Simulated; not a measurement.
Rf4+, configuration [Rn] 5f14.

Calculated with a radial shooting solver on a logarithmic mesh with Libxc functionals: non-relativistic Kohn-Sham, LDA (Slater exchange, Perdew-Wang correlation), spin-polarised, spherical densities, point nucleus; relativity is left out, which matters for an element this heavy.

Energy parts (eV):
| part | energy |
|---|---|
| total | -934095.13 |
| kinetic | 933870.62 |
| electron-nucleus | -2213260.66 |
| Hartree | 359455.42 |
| exchange-correlation | -14160.51 |

Orbitals (lengths in bohr, moments of r in powers of bohr; <r^-3> diverges for s and p1/2):
orbital  occ.  eigenvalue (eV)  <r^-3>   <1/r>       <r^4>
1s          2        -129554.6       -   103.4   2.001e-07
2s          2        -23065.29       -   24.65  0.00003068
2p          6        -22414.37   41250   24.71  0.00001887
3s          2        -6074.024       -   9.813   0.0009495
3p          6        -5745.562    9588   9.788   0.0008127
3d         10        -5129.697    1769   9.756   0.0005050
4s          2        -1655.570       -   4.553     0.01681
4p          6        -1497.149    2628   4.486     0.01682
4d         10        -1199.361   453.1   4.355     0.01637
4f         14        -781.1091   124.7   4.161     0.01412
5s          2        -397.1004       -   2.197      0.2616
5p          6        -330.8462   696.2   2.111      0.3035
5d         10        -212.0311   103.8   1.917      0.4411
5f         14         -67.5481   18.10   1.490       1.506
6s          2         -85.9989       -  0.9332       6.409
6p          6         -66.7006   110.9  0.8399       9.708

The highest occupied level is 6p at -66.701 eV. Summed over all electrons, <r^2> = 45.18 bohr^2, which gives a Langevin (diamagnetic) susceptibility term of -35.8 x 10^-6 cm^3/mol. Virial ratio -V/T = 2.00024. The electron density at the nucleus is 8.143e+05 e/bohr^3.

Time and hardware: the calculation behind this took 0.31 s on one thread (processor not recorded).
